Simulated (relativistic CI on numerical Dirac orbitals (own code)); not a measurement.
**Cm⁴⁺ (5f6) in a crystal field**

Calculated by Dirac-Coulomb-Breit CI, KLI orbitals optimised for each configuration, QED by a radiative potential, one configuration in a parametric crystal field, unscaled Slater integrals (own radial code). With so little scaling, terms lie 10 to 35 % too far apart, which can change the order of excited levels.

Field parameters in Wybourne normalisation; cubic f-shell fields have B⁴₄ = √(5/14) B⁴₀ and B⁶₄ = −√(7/2) B⁶₀. The field is a parameter set, without covalency.

S and J are read from ⟨S²⟩ = S(S + 1) and ⟨J²⟩ = J(J + 1) of each level; they are not fictitious spins.

Oh, B40 = -9910, B60 = 1560 cm⁻¹, the lowest 10 levels:

| E (cm⁻¹) | Degeneracy | Irrep | S | J |
| --- | --- | --- | --- | --- |
| 0.0 | 1 | A1 | 2.54 | 0.64 |
| 2484 | 3 | T1 | 2.75 | 1.55 |
| 4330 | 3 | T2 | 2.85 | 2.56 |
| 6826 | 2 | E | 2.83 | 2.05 |
| 7982 | 3 | T1 | 2.87 | 3.30 |
| 8739 | 3 | T2 | 2.87 | 3.05 |
| 8803 | 1 | A1 | 2.85 | 4.19 |
| 9222 | 1 | A2 | 2.88 | 3.06 |
| 10596 | 3 | T1 | 2.88 | 3.98 |
| 11296 | 2 | E | 2.89 | 4.03 |

Oh, B40 = 1500, B60 = 1910 cm⁻¹, the lowest 16 levels:

| E (cm⁻¹) | Degeneracy | Irrep | S | J |
| --- | --- | --- | --- | --- |
| 0.0 | 1 | A1 | 2.53 | 0.17 |
| 2685 | 3 | T1 | 2.73 | 1.07 |
| 5408 | 2 | E | 2.84 | 2.05 |
| 5635 | 3 | T2 | 2.84 | 2.06 |
| 8048 | 3 | T2 | 2.89 | 3.04 |
| 8291 | 3 | T1 | 2.89 | 3.06 |
| 8312 | 1 | A2 | 2.89 | 3.06 |
| 10193 | 1 | A1 | 2.89 | 4.00 |
| 10342 | 3 | T2 | 2.89 | 4.03 |
| 10663 | 3 | T1 | 2.89 | 4.09 |
| 11161 | 2 | E | 2.89 | 4.09 |
| 12421 | 3 | T2 | 2.86 | 5.04 |
| 12788 | 3 | T1 | 2.86 | 4.93 |
| 12877 | 2 | E | 2.85 | 5.00 |
| 13343 | 3 | T1 | 2.85 | 4.97 |
| 14368 | 3 | T2 | 2.76 | 5.93 |

The next free-ion level lies 2679 cm⁻¹ above the lowest; the ground level cannot split, and the field only mixes in higher J.

Levels of this model without a field, named by their leading LS term: 7F_0 0, 7F_1 2679, 7F_2 5548, 7F_3 8215, 7F_4 10623, 7F_5 12721, 7F_6 14318, 7F_0 15738 cm⁻¹.
